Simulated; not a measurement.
Reactions of C₃H₈S (`CCCS`).

Isolated molecules relaxed with PBE0-D4/def2-TZVP; ΔE leaves out vibrations. CCSD(T)/CBS adds triple-zeta CCSD(T) − MP2 to the extrapolated MP2 energy (def2 sets, frozen cores). This one scheme is used for every species. DFT in def2-TZVPP. Triplets are unrestricted, without spin–orbit coupling. Elements past krypton have def2 core potentials. For Br, Ge, Sn outer-core shells are correlated without core-valence functions, which leaves a few kJ/mol of doubt a bond. Scalar relativity is left out up to krypton. One conformer a species, not always the lowest.

| reaction | r2SCAN-D4 (kcal/mol) | CCSD/CBS(def2) (kcal/mol) | PBE0-D4 (kcal/mol) | ωB97M-V (kcal/mol) |
| --- | --- | --- | --- | --- |
| `CCCS` + `O[SiH2]S[SiH3]` → `CO[SiH2]S[SiH3]` + `CCS` | 12.5 | 13.2 | 12.7 | 12.6 |
| `CCCS` + `[NH2][SnH3]` → `CC[NH][SnH3]` + CH₃SH | 9.1 | 8.9 | 9.1 | 9.3 |
| `CCCS` + NH₃ → `NCS` + ethane | 9.6 | 10.3 | 9.5 | 9.8 |
| `CCCS` + `[OH][SnH2][Br]` → `C[O][SnH2][Br]` + `CCS` | 12.9 | 13.4 | 13.4 | 13.3 |
| `CCCS` + `C#CO` → `C#COCCS` + CH₄ | 3.7 | 5.4 | 5.3 | 4.7 |
| `CCCS` + H₂O → `CCCO` + H₂S | 7.8 | 8.9 | 8.6 | 7.8 |
| `CCCS` + `[CH3][GeH3]` → `[CH3][GeH2][CH2]S` + ethane | -5.5 | -5.7 | -5.3 | -5.3 |
| `CCCS` → `[CH2]` (triplet) + `CCS` | 98.4 | 101.5 | 103.5 | 104.7 |
| `CCCS` + `BO` → `BOCCS` + CH₄ | 6.1 | 7.4 | 7.2 | 6.8 |
| `CCCS` + `[AlH3]` → `CC[CH2][AlH2]` + H₂S | -9.4 | -9.0 | -8.7 | -9.0 |

Give the CCSD(T)/CBS values in the same order. (Estimate.)

Computed: 13.3, 9.1, 10.7, 13.5, 5.1, 9.5, -5.9, 104.2, 7.3, -8.9 kcal/mol.

Largest T1 diagnostic: 0.014, for `BO`.

Wall-clock times of runs on species here (3 to 13 atoms): PBE0-D4/def2-TZVPP single point (25 runs), 0.2 to 6 s each; B97M-V/def2-TZVPP single point (22 runs), 0.55 to 14 s each; PBE0-D4/def2-TZVP relaxation (25 runs), 0.6 s to 2.4 min each; PBE0-D4/def2-TZVP vibrational analysis (22 runs), 0.8 s to 3.7 min each. They ran on 2 to 4 threads of various AMD EPYC, Arm Neoverse and Intel Xeon processors (where recorded). Some hosts were shared with other jobs. The program was a development build.
